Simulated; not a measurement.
Species: the aluminium ion Al+. Configuration: [He] 2s1.75 2p6 3s2 4s0.25 (fractional occupations, a model configuration). All-electron calculation, scalar-relativistic Kohn-Sham, r2SCAN, spin-polarised, spherical densities, finite nucleus; open shells are filled with parallel spins first; meta-GGA in the generalised Kohn-Sham scheme; Fermi nuclear charge, rms radius 3.061 fm. Program: a radial shooting solver on a logarithmic mesh with Libxc functionals.

Radial electron density D(r) = 4 pi r^2 rho(r):

```
   r/bohr * D(r) (the largest magnitude, 14.5, reaches the edge; | marks zero)
 0.005054 | *
 0.006634 |  *
 0.008708 |   *
  0.01143 |      *
    0.015 |         *
  0.01969 |               *
  0.02585 |                      *
  0.03366 |                               *
  0.04418 |                                         *
  0.05799 |                                                 *
  0.07612 |                                                      *
  0.09991 |                                                    *
   0.1311 |                                            *
   0.1721 |                                   *
   0.2259 |                                *
   0.2966 |                                     *
   0.3893 |                                             *
   0.5109 |                                             *
   0.6707 |                                 *
   0.8803 |                 *
    1.155 |       *
    1.517 |    *
    1.991 |   *
    2.592 |  *
    3.402 |*
    4.466 *
    5.862 *
    7.694 *
     10.1 *
    13.26 *
```

D(r) has 2 maxima, at r = 0.0805, 0.442 bohr, and minima at 0.215 bohr, inside which lie 2.20 electrons.

Time and hardware: the calculation behind this took 0.34 s on one thread (processor not recorded).
